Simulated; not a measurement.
Reactions of CH₆AlNO₂Si, SMILES `O=CO[SiH2][NH][AlH2]`.

Computed with an electronic-structure code on PBE0-D4/def2-TZVP structures; ΔE is electronic, products minus reactants. CBS: MP2 limit from def2 TZ/QZ plus the TZ coupled-cluster correction, frozen cores. This one scheme is used for every species. DFT in def2-TZVPP. Each species was taken in one conformer, which may not be the lowest. Close contacts that the SMILES don't draw, and that count in the energies: Al···F 2.25 Å in `FC(F)(F)C[O][AlH2]`; Al···F 2.08 Å in `C=C(F)[SiH2][O][AlH2]`.

| reaction | ωB97M-V (eV) | B2PLYP (eV) |
| --- | --- | --- |
| `O=CO[SiH2][NH][AlH2]` + `OB1CC1` → `[AlH2][O]B1CC1` + `N[SiH2]OC=O` | -0.31 | -0.37 |
| `O=CO[SiH2][NH][AlH2]` + SiH₄ → `O=CO[SiH2][SiH3]` + `[NH2][AlH2]` | 0.89 | 0.88 |
| `O=CO[SiH2][NH][AlH2]` → `O[Si]1([O][AlH2])CN1` | -0.53 | -0.46 |
| `O=CO[SiH2][NH][AlH2]` + `O[Si](O)(O)O` → `O[Si](O)(O)[O][AlH2]` + `N[SiH2]OC=O` | -0.49 | -0.54 |
| `O=CO[SiH2][NH][AlH2]` + `OCC(F)(F)F` → `FC(F)(F)C[O][AlH2]` + `N[SiH2]OC=O` | -0.31 | -0.29 |
| `O=CO[SiH2][NH][AlH2]` + `C=C(F)[SiH2]O` → `C=C(F)[SiH2][O][AlH2]` + `N[SiH2]OC=O` | -0.74 | -0.72 |
| `O=CO[SiH2][NH][AlH2]` + H₂ → `[AlH2][NH][SiH3]` + `O=CO` | 0.90 | 0.85 |
| `O=CO[SiH2][NH][AlH2]` + H–F → `O=CO[SiH2]F` + `[NH2][AlH2]` | -0.68 | -0.75 |
| `O=CO[SiH2][NH][AlH2]` + `O[SiH3]` → `O=CO[SiH2][SiH2]O` + `[NH2][AlH2]` | 0.79 | 0.79 |
| `O=CO[SiH2][NH][AlH2]` + `C[Si](O)(F)Cl` → `C[Si](F)(Cl)[O][AlH2]` + `N[SiH2]OC=O` | -0.53 | -0.57 |

Problem. Give the CCSD(T)/CBS values in the same order. (An estimate is asked.)

Solution. Computed: -0.32, 0.85, -0.61, -0.50, -0.27, -0.75, 0.92, -0.64, 0.78, -0.54 eV.

Largest T1 diagnostic: 0.016, for `O=CO`.

Wall-clock times of runs on species here (2 to 12 atoms): PBE0-D4/def2-TZVPP single point (23 runs), 0.05 to 7 s each on 2 to 4 threads, plus one NVIDIA H100 GPU for one of the runs; PBE0-D4/def2-TZVP vibrational analysis (16 runs), 0.15 s to 6 min each on 2 to 4 threads. They ran on various AMD EPYC, Arm Neoverse and Intel Xeon processors (where recorded). Some hosts and some GPUs were shared with other jobs. The program was a development build.
